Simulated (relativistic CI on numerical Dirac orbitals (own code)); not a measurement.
Pa⁶³⁺: sensitivity of the levels to the model

Base calculation: Dirac-Coulomb-Breit CI, orbitals from a KLI potential per configuration, model QED (radiative potential, 1s self-energy scaled to tabulated hydrogen-like ionisation energies), unscaled Slater integrals.

Configuration list (outside the closed core [Ne]): 3s2.3p6.3d10, 3s2.3p6.3d9.4s, 3s2.3p6.3d9.4p, 3s2.3p6.3d9.4d, 3s2.3p5.3d10.4s, 3s2.3p6.3d9.4f, 3s2.3p5.3d10.4p, 3s2.3p6.3d8.4s2, 3s2.3p5.3d10.4d, 3s2.3p6.3d8.4s.4p, 3s.3p6.3d10.4s, 3s2.3p6.3d9.5s, 3s2.3p5.3d10.4f, 3s2.3p6.3d8.4s.4d, 3s2.3p6.3d8.4p2, 3s2.3p6.3d9.5p. Levels of other configurations are missing.

Variants: (1) valence Slater integrals scaled by 0.9; (2) QED terms removed; (3) one mean potential for all configurations. Shifts of the energy above 3s2.3p6.3d10 1S_0, in eV, for the lowest level and the first level of each name with at least 55 % of one term (blank where a level changes its place among those of its configuration and J or its character, or is not in the variant):

```csv
Level,Base,Δ(1),Δ(2),Δ(3)
3s2.3p6.3d10 1S_0,0.00,0.00,0.00,0.00
3s2.3p6.3d9.4s 3D_3,2624.05,+0.17,-3.73,-1.48
3s2.3p6.3d9.4s 1D_2,2626.69,-0.08,-3.73,-1.47
3s2.3p6.3d9.4s 3D_1,2803.71,+0.14,-4.14,-1.39
3s2.3p6.3d9.4s 3D_2,2805.25,-0.05,-4.14,-1.39
3s2.3p6.3d9.4p 3F°_2,2945.00,+0.24,-1.04,-1.43
3s2.3p6.3d9.4p 3F°_4,3074.45,+0.30,-0.77,-1.48
3s2.3p6.3d9.4p 1P°_1,3078.42,+0.03,-0.77,-1.46
3s2.3p6.3d9.4p 3D°_3,3081.46,-0.39,-0.77,-1.46
3s2.3p6.3d9.4p 3P°_0,3250.13,+0.74,-1.18,-1.36
3s2.3p5.3d10.4s 3P°_2,3318.08,-0.13,-2.07,-1.81
3s2.3p5.3d10.4s 1P°_1,3322.67,-0.56,-2.07,-1.81
3s2.3p6.3d9.4d 1P_1,3338.69,+0.76,-0.18,-1.59
3s2.3p6.3d9.4d 3G_5,3340.91,+0.46,-0.18,-1.58
```

At this charge energies of transitions that change n are usually good to better than 1 %, and those within a shell (Δn = 0) to a few per cent.

Ionisation energy from the two ground configurations alone: base 7180.88 eV. The NIST ASD value (theoretical) is 7181 eV.

LS names give the leading component of a level, which can be under half, so a name can repeat, a term be missing and a line seem to break the LS rules.

Timing: 4 timed runs behind this took 0.62 to 1.2 s of wall time each, on one thread (processor not recorded).
